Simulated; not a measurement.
One geometry of C$_{3}$H$_{8}$Cl$_{3}$NTi (`CC(C)[NH][Ti]([Cl])([Cl])[Cl]`), several functionals.

```yaml
crystal:
  periodic: [false, false, false]
  atoms:
    - {symbol: C, position_ang: [1.365937, 0.516807, -0.524966]}
    - {symbol: C, position_ang: [0.619665, -0.090295, 0.647887]}
    - {symbol: C, position_ang: [0.798261, -1.600151, 0.708734]}
    - {symbol: N, position_ang: [-0.798806, 0.242085, 0.589133]}
    - {symbol: Ti, position_ang: [-1.923931, 0.955812, -0.666467]}
    - {symbol: Cl, position_ang: [-1.320126, 3.022237, -1.108071]}
    - {symbol: Cl, position_ang: [-1.779004, -0.253438, -2.496548]}
    - {symbol: Cl, position_ang: [-3.926544, 0.863087, 0.207904]}
    - {symbol: H, position_ang: [2.430431, 0.290700, -0.444047]}
    - {symbol: H, position_ang: [1.006836, 0.102864, -1.471232]}
    - {symbol: H, position_ang: [1.248503, 1.601223, -0.552348]}
    - {symbol: H, position_ang: [1.017913, 0.349544, 1.572632]}
    - {symbol: H, position_ang: [0.410722, -2.062371, -0.202238]}
    - {symbol: H, position_ang: [1.856490, -1.854114, 0.804635]}
    - {symbol: H, position_ang: [0.269441, -2.029472, 1.563210]}
    - {symbol: H, position_ang: [-1.298889, -0.077117, 1.415882]}
basis:
  gaussian: {orbitals: def2-TZVPP}
hamiltonian: {xc: r2scan, dispersion: d4}
output: {forces: true, orbitals: {seedname: orbitals}}
```

```sh
$ dft run in.yaml --threads 5 --pin off --events-out ev --progress --plain --max-ram 66560MiB --backend cuda --devices 0, --max-vram 37GiB
```

Shortened log:

```
Functional definition: r2SCAN
2481 factors; their error is unknown
mean field evaluation 1: about -65400.0348 eV, gradient 9.2e1 eV
mean field evaluation 2: about -65313.1516 eV, gradient 2.0e2 eV
mean field evaluation 4: about -65406.5056 eV, gradient 8.9e1 eV
mean field evaluation 8: about -65419.3123 eV, gradient 8.4e-1 eV
mean field evaluation 16: about -65419.2625 eV, gradient 9.6e-3 eV
mean field -65419.26250214 eV, -2404.1135541850 hartree, gradient 8.4e-5 eV, S^2 0.000000; 0 other end points of the search recorded, 0 dependent functions left out
reference -65419.26251835 eV, -2404.1135547807 hartree; 53, 53 occupied and 373, 373 virtual orbitals, 2481 factors
Total energy: -65419.40940560 eV, -2404.1189527875 hartree
Atom 0 at     1.365937     0.516807    -0.524966 Å, force     0.078237     0.070156    -0.118995 eV/Å
Atom 1 at     0.619665    -0.090295     0.647887 Å, force     0.137171     0.026110     0.117032 eV/Å
Atom 2 at     0.798261    -1.600151     0.708734 Å, force     0.020764    -0.163366     0.019379 eV/Å
Atom 3 at    -0.798806     0.242085     0.589133 Å, force     0.094458    -0.077678     0.189865 eV/Å
Atom 4 at    -1.923931     0.955812    -0.666467 Å, force    -0.181965     0.088243    -0.138579 eV/Å
Atom 5 at    -1.320126     3.022237    -1.108071 Å, force     0.060101     0.205549    -0.045514 eV/Å
Atom 6 at    -1.779004    -0.253438    -2.496548 Å, force     0.011781    -0.120097    -0.183767 eV/Å
Atom 7 at    -3.926544     0.863087     0.207904 Å, force    -0.186791    -0.008534     0.081969 eV/Å
Atom 8 at     2.430431     0.290700    -0.444047 Å, force    -0.017725    -0.000509     0.000713 eV/Å
Atom 9 at     1.006836     0.102864    -1.471232 Å, force     0.001242     0.002622     0.020084 eV/Å
Atom 10 at     1.248503     1.601223    -0.552348 Å, force     0.003111    -0.022920     0.001241 eV/Å
Atom 11 at     1.017913     0.349544     1.572632 Å, force     0.009246     0.000737     0.020984 eV/Å
Atom 12 at     0.410722    -2.062371    -0.202238 Å, force     0.004863     0.011483     0.008709 eV/Å
Atom 13 at     1.856490    -1.854114     0.804635 Å, force    -0.013346     0.005948    -0.004123 eV/Å
Atom 14 at     0.269441    -2.029472     1.563210 Å, force     0.004044     0.006894    -0.015098 eV/Å
Atom 15 at    -1.298889    -0.077117     1.415882 Å, force    -0.025190    -0.024638     0.046100 eV/Å
Dipole moment:     0.520931    -0.351460     0.525504 e Å
```

Hardware: 5 threads of an AMD EPYC 7R13 on a shared host and a share of an NVIDIA H100 80 GB. Wall time 17 s, peak host memory 0.97 GiB.

The same input with `hamiltonian: {xc: pbe0, dispersion: d4}` and no forces (abridged; 12 s):

```
Functional definition: PBE0
mean field evaluation 16: about -65401.2191 eV, gradient 7.4e-4 eV
mean field -65401.21906027 eV, -2403.4504699264 hartree, gradient 2.8e-5 eV, S^2 0.000000
Total energy: -65401.69540199 eV, -2403.4679751617 hartree
```

The same input with `hamiltonian: {xc: {name: revPBE}, dispersion: d4}` and no forces (abridged; 13 s):

```
Functional definition: revPBE
mean field evaluation 16: about -65413.9628 eV, gradient 1.7e-2 eV
mean field -65413.96275310 eV, -2403.9187920001 hartree, gradient 8.5e-5 eV, S^2 0.000000
Total energy: -65415.42270931 eV, -2403.9724444012 hartree
```

With the line `hamiltonian: {xc: {name: B2PLYP}}` and no forces (abridged; 12 s):

```
Functional definition: B2PLYP
mean field evaluation 16: about -65389.6350 eV, gradient 3.4e-3 eV
mean field -65389.63502764 eV, -2403.0247645792 hartree, gradient 7.8e-6 eV, S^2 0.000000
24 core orbitals not correlated: weight in the atoms' cores, before any rotation towards them, 1.000 or more for the frozen orbitals, at most 0.000 for the correlated occupied ones
second order -59.72372690 eV of doubles, -0.00000000 eV of singles
Total energy: -65405.76066105 eV, -2403.6173706767 hartree
```

With the line `hamiltonian: {xc: {name: wB97X-V}}` and no forces (abridged; 15 s):

```
Functional definition: wB97X-V
mean field evaluation 16: about -65414.3561 eV, gradient 1.0e-3 eV
mean field -65414.35613488 eV, -2403.9332485139 hartree, gradient 5.0e-5 eV, S^2 0.000000
Total energy: -65414.35613219 eV, -2403.9332484148 hartree
```

The same input with `hamiltonian: {xc: {name: PBE-QIDH}}` and no forces (abridged; 13 s):

```
Functional definition: PBE-QIDH
mean field evaluation 16: about -65372.5858 eV, gradient 4.7e-3 eV
mean field -65372.58581088 eV, -2402.3982174196 hartree, gradient 6.6e-6 eV, S^2 0.000000
24 core orbitals not correlated: weight in the atoms' cores, before any rotation towards them, 1.000 or more for the frozen orbitals, at most 0.000 for the correlated occupied ones
second order -54.78955306 eV of doubles, -0.00000000 eV of singles
Total energy: -65390.84901241 eV, -2403.0693776966 hartree
```
